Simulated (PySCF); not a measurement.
These are PySCF with B3LYP-D3(BJ)/def2-TZVP // BP86-D3(BJ)/def2-SVP values and carry that method's errors. Gas-phase values, no solvent. One relaxed conformer stands for a flexible species; it need not be the lowest. B3LYP has the VWN-RPA correlation part, as in Gaussian. 

Reference species: [Zr(OCH3)(H)3] (neutral, multiplicity 1).

```yaml
mean_distance_from_the_central_atom_to_its_bonded_neighbours: 1.877 Å
LUMO: -1.94 eV
HOMO: -7.71 eV
```

After one change: the mean distance from the central atom to its bonded neighbours goes up by 0.023 Å; the LUMO rises by 0.43 eV; the HOMO rises by 0.44 eV.

Q: Which change was made? The new species is one of these.
(A) [Zr(OCH3)3(H)]
(B) [Zr(OCH3)4]
(C) [Zr(OCH3)2(H)2]
(D) [Zr(H)4]

A: C, [Zr(OCH3)2(H)2]
